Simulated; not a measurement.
Reactions of B$_{2}$H$_{4}$S (`BSB`).

Computed with an electronic-structure code on PBE0-D4/def2-TZVP structures; ΔE is electronic, products minus reactants. CBS: MP2 limit from def2 TZ/QZ plus the TZ coupled-cluster correction, frozen cores. This one scheme is used for every species. Functionals use def2-TZVPP. Elements past krypton have def2 core potentials. For Ge, In, Se outer-core shells are correlated without core-valence functions, which leaves a few kJ/mol of doubt a bond. Scalar relativity is left out up to krypton. Each species was taken in one conformer, which may not be the lowest.

| reaction | B2PLYP (eV) |
| --- | --- |
| `BSB` + `CBCl` → `BCBCl` + `BS` | 0.55 |
| `BSB` + `OC(O)O` → `BOC(O)O` + `BS` | -0.78 |
| `BSB` + `C=C=CN` → `BNC=C=C` + `BS` | -0.94 |
| `BSB` + `OB[SiH3]` → `BOB[SiH3]` + `BS` | -0.45 |
| `BSB` + `C[NH][GeH3]` → `B[N](C)[GeH3]` + `BS` | -0.95 |
| `BSB` + `OCF` → `BOCF` + `BS` | -0.75 |
| `BSB` + `C=CCN[SiH3]` → `BN([SiH3])CC=C` + `BS` | -0.81 |
| `BSB` + `CC(O)[SeH]` → `B[Se]C(C)O` + `BS` | -0.47 |
| `BSB` + `[SiH3][O][AlH][SiH3]` → `[BH2][Al]([SiH3])[O][SiH3]` + `BS` | 1.03 |
| `BSB` + `O=C[SiH2][CH2][InH2]` → `B[SiH2][CH2][InH2]` + `BSC=O` | 0.84 |

(1) Give the CCSD(T)/CBS values in the same order. (Best estimate.)

Largest T1 diagnostic: 0.018, for `BSC=O`.

Results:

(1) The calculation gave: 0.55, -0.72, -0.90, -0.41, -0.94, -0.69, -0.82, -0.47, 1.01, 0.80 eV.

Wall-clock times of runs on species here: PBE0-D4/def2-TZVP vibrational analysis (16 runs), 8 s to 4.2 min each. They ran on 2 to 4 threads of various AMD EPYC and Arm Neoverse processors (where recorded), plus one NVIDIA H100 GPU for one of the runs. Some shared hosts and GPUs; development build.
